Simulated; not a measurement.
# Four-centre ligand exchange

Start structure (CH6Cl2OSi, closed shell), relaxed at PBE0-D4/def2-TZVP:

```
11
angstrom
Si 0.3610 -1.4128 -1.0203
H 1.7679 -1.3160 -0.6052
Cl 0.2978 -2.8615 -2.4818
Cl -0.7929 -2.1025 0.5375
H -0.2505 -0.2163 -1.6187
H 0.7249 0.2504 1.5406
O 0.6592 0.7103 0.6995
C -0.4705 1.5616 0.7433
H -0.5264 2.0673 -0.2204
H -1.3978 0.9996 0.8984
H -0.3727 2.3198 1.5268
```

The step: SiH₂Cl₂ ([Cl][SiH2][Cl]) + CH₄O ([CH3][OH]) → CH₄Cl₂OSi ([CH3][O][SiH]([Cl])[Cl]) + H₂; bonds formed: Si1–O7, H2–H6; bonds broken: Si1–H2, H6–O7. Basis: def2-TZVPP and def2-QZVPP; cores frozen in the correlated methods. Extrapolation: Hartree–Fock as exp(−7.88 √X), correlation as X^−2.97. Energies below are by CCSD(T) at an estimated basis limit (MP2 extrapolated from triple and quadruple zeta, plus CCSD(T) − MP2 in triple zeta).

Task: What are the electronic barrier and the energy of the step, from the start structure to the end structure? (To be estimated.)

Result: By the calculation: Barrier 149.9 kJ/mol; step energy -74.6 kJ/mol (downhill); reverse barrier, their difference, 224.5 kJ/mol. Barrier and step energy count from the start structure, the reverse barrier from the end structure.

The saddle point: One imaginary mode of 1327i cm⁻¹.
```
  pair  start (Å)  saddle (Å)  end (Å)
Si1–O7       2.75        1.80     1.62
 H2–H6       2.85        1.09     0.75
Si1–H2       1.47        1.69     4.61
 H6–O7       0.96        1.16     2.60
```

Zero-point energy (harmonic, PBE0-D4): ZPE is 193.5 kJ/mol at the start and 183.9 kJ/mol at the saddle, so the barrier goes from 149.9 to 140.3 kJ/mol.

No T1 diagnostic of these runs exceeds 0.011.

Labels in which every atom is bracketed show which atoms are joined, not bond orders.

For scale, one of the runs: CCSD(T)/def2-TZVPP, 272 basis functions, launched by `dft run in.yaml --threads 8 --pin off --events-out ev --progress --plain --max-ram 19148MiB`. The run took 34 s on 8 CPU threads of an Intel Xeon 6975P-C (shared host), with 7.5 GiB of host memory at its peak.
